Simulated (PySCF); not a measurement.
**Structure elucidation problem**

The spectra below were simulated for a compound C4H12NPSi2.

¹H NMR (400 MHz, computed): δ 4.94 (s, 2H), 4.60 (m, 2H), 2.68 (s, 6H), 1.39 (m, 2H).

¹³C{¹H} NMR (computed): δ 121.6, 115.4, 40.7 (2C).

Non-relativistic Hamiltonian, gas phase, a single conformation, averaged over atoms made equivalent by symmetry, fast rotation or ring inversion. Shieldings: GIAO PBE0/pcSseg-1; geometry: GFN2-xTB; PySCF 2.14.0 with density-fitted response routines.

Chemical shifts δ = σref − σ; ¹H (σ = 31.72 ppm) and ¹³C (σ = 186.93 ppm) against TMS, all at this level.

Which candidate is it?
A. C=C/C=C/N([SiH3])[SiH2]P
B. CN(C)[SiH2]C#C[SiH2]P
C. C=C(/C=N/[SiH2]P)C[SiH3]
D. C=C/C=C\N([SiH3])[SiH2]P

Results:

B. 

3 carbon signals for 4 carbons: some carbons are equivalent by symmetry or fast rotation. Carbon types of the structure: 2 × C, 2 × CH3, leaving 6 H on heteroatoms. δC 121.6, 115.4: alkyne carbon. δC 40.7: methyl carbon bonded to N; deshielded by the electronegative neighbour. δH 4.94: hydrogen on a silicon bonded to C, N. δH 4.60: hydrogen on a silicon bonded to C, P. δH 2.68: hydrogen on a methyl carbon bonded to N; its carbon carries N, hence the downfield position.

The others: C=C/C=C\N([SiH3])[SiH2]P would give 4 carbon signals, not 3; C=C/C=C/N([SiH3])[SiH2]P would give 4 carbon signals, not 3; C=C(/C=N/[SiH2]P)C[SiH3] would give 4 carbon signals, not 3.

Splittings by ³¹P in the carbon and heteronuclear signals aren't shown, as no couplings were computed. Shifts are as computed. Against solution values, carbons near 30 ppm lie about +3 ppm off and those near 130 ppm about +5 ppm. Of 1309 compounds with measured shifts, 239 miss one by over three times the rms of a fit or turn the order of signals round; such compounds aren't used in these exercises. No couplings were computed; multiplicities are counted from neighbouring protons, with m where these are inequivalent, close in shift, in a saturated or five-membered ring or joined by F or P, and br s for small geminal =CH2 splittings.

Cost: 4 timed runs behind this (PBE0/pcSseg-1 NMR shielding; inputs of 20 atoms) took 40 to 83 s of wall time each, on one thread of Arm Neoverse N1 or Arm Neoverse V1. The hosts were shared, so the times are rough.
